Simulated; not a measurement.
Reactions of ClH3S2Si, SMILES `S[SiH](S)Cl`.

Gas-phase electronic energies from the program, PBE0-D4/def2-TZVP geometries. CBS: MP2 limit from def2 TZ/QZ plus the TZ coupled-cluster correction, frozen cores. This one scheme is used for every species. DFT in def2-TZVPP. def2 core potentials past Kr. For Ga, In, Mo outer-core shells are correlated without core-valence functions, which leaves a few kJ/mol of doubt a bond. Scalar relativity is left out up to krypton. One conformer a species, not always the lowest. Close contacts that the SMILES don't draw, and that count in the energies: S···B 2.15 Å in `CBCS`.

```tsv
reaction	CCSD(T)/CBS(def2) (eV)
`S[SiH](S)Cl` + `C[O][In]([CH3])[NH2]` → `C[SiH](S)Cl` + `C[O][In]([NH2])[SH]`	?
`S[SiH](S)Cl` + `[CH3][Mo]([NH2])(=[O])=[S]` → `C[SiH](S)S` + `[NH2][Mo](=[O])(=[S])[Cl]`	?
`S[SiH](S)Cl` + `O[SiH2]C1=NC1` → `O[SiH2][SiH](S)Cl` + `SC1=NC1`	1.12
`S[SiH](S)Cl` + `CBCCO` → `OC[SiH](S)Cl` + `CBCS`	0.71
`S[SiH](S)Cl` + `O[SiH2]S[Si](F)(Cl)Cl` → `O[SiH](S)S` + `F[Si](Cl)(Cl)S[SiH2]Cl`	?
`S[SiH](S)Cl` + `BOB` → `BO[SiH](S)Cl` + `BS`	-0.26
`S[SiH](S)Cl` + `C=[N][AlH][SiH3]` → `C=N[SiH](S)S` + `[SiH3][AlH][Cl]`	-0.34
`S[SiH](S)Cl` + `[CH3][GaH2]` → `C[SiH](S)Cl` + `[SH][GaH2]`	-0.67
`S[SiH](S)Cl` + `CC1=CB(F)C1` → `F[SiH](S)S` + `CC1=CB(Cl)C1`	0.04
`S[SiH](S)Cl` + `O[Si](O)(O)CF` → `FC[SiH](S)Cl` + `O[Si](O)(O)S`	0.00
```

(1) Fill in the missing values. (An estimate is asked.)

Largest T1 diagnostic: 0.025, for `[CH3][Mo]([NH2])(=[O])=[S]`.

Results:

(1) The program gave: `S[SiH](S)Cl` + `C[O][In]([CH3])[NH2]` → `C[SiH](S)Cl` + `C[O][In]([NH2])[SH]`: -0.52 eV; `S[SiH](S)Cl` + `[CH3][Mo]([NH2])(=[O])=[S]` → `C[SiH](S)S` + `[NH2][Mo](=[O])(=[S])[Cl]`: -0.46 eV; `S[SiH](S)Cl` + `O[SiH2]S[Si](F)(Cl)Cl` → `O[SiH](S)S` + `F[Si](Cl)(Cl)S[SiH2]Cl`: 0.00 eV.

Wall times of runs on species here (5 to 14 atoms): PBE0-D4/def2-TZVPP single point (30 runs), 0.55 to 10 s each on 2 to 4 threads, plus one NVIDIA H100 GPU for 3 of the runs; PBE0-D4/def2-TZVP vibrational analysis (21 runs), 8 s to 6.7 min each on 2 to 4 threads, plus one NVIDIA H100 GPU for 2 of the runs. They ran on various AMD EPYC, Arm Neoverse and Intel Xeon processors (where recorded). Some hosts and some GPUs were shared with other jobs. The program was a development build.
